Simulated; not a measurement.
Results of a calculation; reference values are marked as such.
Ionisation of Np, [Rn] 5f4 6d1 7s2, to Np+, [Rn] 5f4 6d1 7s1, under several functionals. Scalar-relativistic Kohn-Sham, spin-polarised, spherical densities, point nucleus; open shells are filled with parallel spins first (spin-orbit coupling, left out, can overturn this in heavy ions); a radial shooting solver on a logarithmic mesh with Libxc functionals.

functional                                        E(Np) (hartree)  Exc (hartree)  IE (eV)  -e(HOMO) (eV)  <r> HOMO (bohr)  IE error (eV)
LDA (Slater exchange, Perdew-Zunger correlation)      -28753.1474      -467.1402    6.467          2.749            3.138         +0.201
LDA (Slater exchange, VWN5 correlation)               -28753.1758      -467.1694    6.425          2.775            3.131         +0.159
B86b exchange with PBE correlation                    -28769.1979      -483.0376    6.129          2.659            3.143         -0.137
PBEsol                                                -28760.4449      -474.3538    6.103          2.676            3.133         -0.162
exchange-only PBE                                     -28761.6539      -475.4316    5.394          2.046            3.236         -0.872
PW91                                                  -28769.7142      -483.5540    6.158          2.692            3.143         -0.108
exchange-only B88                                     -28763.6428      -477.4093    5.256          2.045            3.214         -1.010
BP86                                                  -28770.2602      -484.0876    6.306          2.763            3.140         +0.041
PBE                                                   -28767.4206      -481.2736    6.121          2.648            3.145         -0.145

NIST Atomic Spectra Database: 6.266 eV (measured). Closest: BP86. The Delta-SCF values span 1.21 eV, the total energies 17.11 hartree. The highest occupied level is 6d. Open shells are spherical and high-spin; term and fine-structure splittings are not resolved. Spin-orbit splitting is averaged out at the scalar-relativistic level.

Timing: 18 timed runs behind this took 0.5 to 0.54 s of wall time each (median 0.52 s), on one thread (processor not recorded).
